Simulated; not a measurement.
Born–Oppenheimer molecular dynamics of CH$_{5}$AlBrCl (9 atoms, charge 0, multiplicity 1). It starts at the highest image of a converged band, a first-order saddle point between two minima.

Method: RHF/def2-SVP.

```yaml
ensemble: NVE (velocity Verlet)
time_step: 0.5 fs
steps_asked: 200
starting_velocities_drawn_for: 100 K
seed: 11747
```

Frames 5 fs apart, positions in Å, forces in eV/Å.

Velocities at 35 fs (Å/ps):

```
Al -0.72 15.90 -0.74
H -6.14 -59.20 27.70
C -1.60 -4.77 1.96
H 1.41 0.85 9.41
H -8.48 -6.74 15.16
H 18.75 4.04 4.21
Cl 0.89 -0.49 1.84
Br -0.10 -2.30 -2.16
H 9.44 -107.88 46.48
```

```xyz
9
Properties=species:S:1:pos:R:3:forces:R:3 time_fs=35 energy_less_start_eV=-1.326 T=1565
Al -0.031 0.352 -0.015 -0.44 1.77 -0.02
H 0.062 -1.017 2.119 -0.61 2.28 0.39
C 1.646 -0.046 -0.908 0.05 0.24 -0.14
H 1.980 -1.063 -1.144 -0.41 0.15 -0.01
H 1.480 0.525 -1.852 0.22 -0.49 0.39
H 2.462 0.451 -0.392 0.20 0.13 0.09
Cl -1.871 -0.221 -0.904 0.22 -0.16 0.39
Br -0.187 2.555 1.069 0.16 -1.65 -0.59
H -0.146 -0.234 2.305 0.61 -2.28 -0.50
9
Properties=species:S:1:pos:R:3:forces:R:3 time_fs=40 energy_less_start_eV=-1.555 T=1816
Al -0.036 0.439 -0.020 -0.28 0.95 -0.37
H 0.048 -1.384 2.209 -0.31 1.32 0.66
C 1.644 -0.064 -0.888 0.33 0.62 1.25
H 1.946 -1.080 -1.108 -0.32 -0.29 -0.04
H 1.458 0.473 -1.809 0.14 0.09 -0.72
H 2.499 0.443 -0.404 -0.34 -0.19 -0.17
Cl -1.866 -0.224 -0.893 0.34 -0.02 0.43
Br -0.188 2.541 1.058 0.12 -1.20 -0.34
H -0.115 -0.700 2.577 0.32 -1.28 -0.70
9
Properties=species:S:1:pos:R:3:forces:R:3 time_fs=45 energy_less_start_eV=-1.559 T=1826
Al -0.044 0.534 -0.028 -0.07 -0.21 -0.96
H 0.026 -1.703 2.350 0.60 -2.91 -2.59
C 1.643 -0.071 -0.853 -0.86 0.39 -0.82
H 1.835 -1.131 -1.071 -0.16 0.29 0.38
H 1.479 0.408 -1.859 0.25 -0.33 0.63
H 2.512 0.416 -0.431 0.37 -0.04 0.20
Cl -1.858 -0.227 -0.880 0.44 0.11 0.46
Br -0.188 2.524 1.045 0.03 -0.24 0.13
H -0.076 -1.208 2.788 -0.60 2.93 2.57
9
Properties=species:S:1:pos:R:3:forces:R:3 time_fs=50 energy_less_start_eV=-1.615 T=1884
Al -0.053 0.626 -0.044 0.15 -1.61 -1.61
H 0.019 -2.100 2.412 -0.19 1.22 1.74
C 1.630 -0.069 -0.826 -0.06 0.48 0.64
H 1.688 -1.149 -0.953 0.11 -0.12 0.39
H 1.548 0.299 -1.839 -0.02 0.36 -0.67
H 2.569 0.364 -0.424 -0.53 -0.48 -0.04
Cl -1.847 -0.229 -0.863 0.47 0.22 0.44
Br -0.187 2.506 1.033 -0.12 1.14 0.86
H -0.051 -1.633 3.075 0.19 -1.21 -1.76
9
Properties=species:S:1:pos:R:3:forces:R:3 time_fs=55 energy_less_start_eV=-1.514 T=1772
Al -0.060 0.705 -0.075 0.31 -2.80 -2.23
H -0.005 -2.422 2.537 -0.01 0.73 1.92
C 1.610 -0.059 -0.796 -0.62 -0.31 -0.83
H 1.561 -1.163 -0.756 0.00 0.39 -0.14
H 1.620 0.232 -1.881 -0.05 -0.34 0.77
H 2.570 0.235 -0.399 0.22 0.30 0.39
Cl -1.834 -0.230 -0.844 0.40 0.26 0.36
Br -0.188 2.491 1.024 -0.27 2.50 1.68
H -0.009 -2.131 3.295 0.01 -0.72 -1.93
9
Properties=species:S:1:pos:R:3:forces:R:3 time_fs=60 energy_less_start_eV=-1.337 T=1582
Al -0.065 0.759 -0.125 0.33 -3.07 -2.32
H -0.022 -2.737 2.759 -0.29 -0.63 -3.97
C 1.583 -0.054 -0.773 0.68 -0.19 1.28
H 1.434 -1.119 -0.584 -0.03 -0.26 -0.39
H 1.683 0.110 -1.830 0.01 -0.09 -0.74
H 2.570 0.163 -0.307 -0.80 0.31 -0.16
Cl -1.817 -0.229 -0.822 0.15 0.19 0.19
Br -0.189 2.484 1.019 -0.34 3.12 2.14
H 0.025 -2.635 3.417 0.29 0.63 3.97
9
Properties=species:S:1:pos:R:3:forces:R:3 time_fs=65 energy_less_start_eV=-1.507 T=1764
Al -0.066 0.786 -0.196 0.16 -2.17 -1.70
H -0.046 -3.076 2.867 0.21 -0.08 1.51
C 1.561 -0.056 -0.738 -0.29 -1.06 -1.06
H 1.310 -1.107 -0.498 0.30 0.12 -0.18
H 1.740 -0.040 -1.842 -0.09 0.09 0.86
H 2.468 0.173 -0.213 0.54 0.37 0.24
Cl -1.800 -0.226 -0.798 -0.32 -0.03 -0.06
Br -0.191 2.486 1.021 -0.29 2.67 1.89
H 0.067 -3.114 3.650 -0.22 0.08 -1.51
9
Properties=species:S:1:pos:R:3:forces:R:3 time_fs=70 energy_less_start_eV=-1.480 T=1736
Al -0.067 0.795 -0.281 0.00 -0.60 -0.51
H -0.072 -3.392 3.041 0.55 -0.69 2.35
C 1.540 -0.075 -0.712 1.06 -0.33 0.74
H 1.248 -1.093 -0.445 0.33 -0.29 0.34
H 1.791 -0.167 -1.750 0.34 0.29 -0.77
H 2.420 0.247 -0.106 -0.60 -0.35 -0.59
Cl -1.785 -0.224 -0.776 -0.96 -0.35 -0.32
Br -0.193 2.496 1.028 -0.17 1.63 1.11
H 0.111 -3.617 3.818 -0.55 0.69 -2.35
9
Properties=species:S:1:pos:R:3:forces:R:3 time_fs=75 energy_less_start_eV=-1.489 T=1746
Al -0.067 0.797 -0.371 0.08 0.60 0.58
H -0.068 -3.757 3.316 -0.98 1.59 -2.91
C 1.534 -0.105 -0.685 0.57 -1.17 -1.31
H 1.269 -1.119 -0.336 0.31 0.17 -0.03
H 1.891 -0.228 -1.730 -0.20 0.19 0.64
H 2.318 0.282 -0.072 0.80 0.20 0.39
Cl -1.777 -0.225 -0.755 -1.52 -0.62 -0.50
Br -0.197 2.510 1.039 -0.04 0.65 0.24
H 0.123 -4.069 3.885 0.98 -1.59 2.91
9
Properties=species:S:1:pos:R:3:forces:R:3 time_fs=80 energy_less_start_eV=-1.523 T=1779
Al -0.066 0.805 -0.456 0.47 0.93 1.38
H -0.090 -4.087 3.497 0.22 -0.42 0.48
C 1.545 -0.153 -0.671 1.59 0.63 1.22
H 1.353 -1.131 -0.227 -0.04 -0.22 -0.25
H 1.974 -0.255 -1.647 0.20 -0.27 -0.68
H 2.321 0.322 -0.013 -0.57 -0.35 -0.65
Cl -1.778 -0.229 -0.737 -1.70 -0.68 -0.56
Br -0.200 2.527 1.050 0.05 -0.03 -0.46
H 0.162 -4.558 4.045 -0.22 0.42 -0.48
9
Properties=species:S:1:pos:R:3:forces:R:3 time_fs=85 energy_less_start_eV=-1.288 T=1526
Al -0.061 0.821 -0.529 0.69 0.44 1.82
H -0.110 -4.411 3.718 1.03 -2.13 1.49
C 1.581 -0.194 -0.647 0.28 -0.09 -1.12
H 1.433 -1.175 -0.176 -0.20 0.10 -0.27
H 2.067 -0.329 -1.635 -0.41 -0.06 0.50
H 2.278 0.330 -0.034 0.84 0.48 0.57
Cl -1.791 -0.238 -0.724 -1.34 -0.44 -0.54
Br -0.203 2.544 1.060 0.13 -0.44 -0.96
H 0.199 -5.053 4.166 -1.03 2.13 -1.49
9
Properties=species:S:1:pos:R:3:forces:R:3 time_fs=90 energy_less_start_eV=-1.237 T=1465
Al -0.050 0.840 -0.586 0.63 -0.24 2.15
H -0.081 -4.842 3.998 -0.93 2.08 -0.80
C 1.629 -0.230 -0.634 0.38 1.60 0.64
H 1.466 -1.207 -0.175 -0.26 0.12 0.21
H 2.103 -0.421 -1.580 0.23 0.07 -0.61
H 2.340 0.375 -0.001 -0.53 -0.86 -0.60
Cl -1.813 -0.250 -0.714 -0.63 -0.01 -0.51
Br -0.206 2.560 1.068 0.18 -0.68 -1.28
H 0.187 -5.441 4.227 0.93 -2.08 0.80
```

Of the whole run (100 fs, mean temperature of the second half 1631 K): The conserved energy stayed within 0.55 meV per atom of its start (net change 0.27 meV per atom), so the integration is sound. The kinetic energy rose, since the run started high on the potential surface and went downhill. It ends in pieces (CH3AlBrCl + H2), so much of that is their flight and rotation, not heat. A run of 0.1 ps of so small a system gives no equilibrium averages. The orbitals stay closed-shell, which can raise the energy where a bond breaks towards radicals; this wasn't checked here.

The run took 4.8 min on 2 threads of Arm Neoverse V1, on a shared host, peak memory 0.23 GiB.
